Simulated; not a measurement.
Consider the redistribution: `[MgH][SH]` + `O[SiH2]/C=C/Cl` → `[SH][Mg][Cl]` + `C=C[SiH2]O`.

Isolated molecules relaxed with PBE0-D4/def2-TZVP; ΔE leaves out vibrations. CBS: MP2 limit from def2 TZ/QZ plus the TZ coupled-cluster correction, frozen cores. For Mg outer-core shells are correlated without core-valence functions, which leaves a few kJ/mol of doubt a bond. Each species was taken in one conformer, which may not be the lowest.

```json
{"level": "MP2/def2-QZVPP", "ΔE (kJ/mol)": "-253.1"}
{"level": "HF/CBS(def2)", "ΔE (kJ/mol)": "-270.5"}
```

Problem. What does CCSD(T)/CBS give? (Estimate.)

Solution. The calculation gave: -252.0 kJ/mol. The listed levels differ from it by -1.1, -18.5 kJ/mol.

Largest T1 diagnostic among the species: 0.011.

From PBE to PBE0 (25 % exact exchange), in def2-TZVPP and without D4, ΔE moves by −11.0 kJ/mol. In def2-TZVPP, CCSD(T) changes the Hartree–Fock value by +24.1 kJ/mol (the triples alone add +5.1 kJ/mol) and MP2 changes it by +20.4 kJ/mol. The D4 term adds +4.4 kJ/mol with B3LYP and +2.3 kJ/mol with PBE0; it sums over pairs of atoms, weighted by their polarisabilities, and B3LYP, whose exchange is more repulsive, gets the larger term.

B3LYP here is the variant with VWN-RPA as its local correlation; programs differ in this.

CCSD(T)/CBS has its own doubt, a few kJ/mol and more with outer-core shells, so smaller differences from it don't rank the levels.

Wall times of runs on species here (4 to 10 atoms): PBE0-D4/def2-TZVPP single point (4 runs), 0.7 to 5.5 s each on 2 to 4 threads; MP2/def2-QZVPP single point (3 runs), 2.6 to 40 s each on 2 to 4 threads; CCSD(T)/def2-QZVPP single point, 26 s on 2 threads; CCSD(T)/def2-TZVPP single point (4 runs), 2.3 s to 2.8 min each on 2 to 4 threads. The processor was Arm Neoverse V1 (where recorded). Some hosts were shared, so the times are rough. The program was a development build.
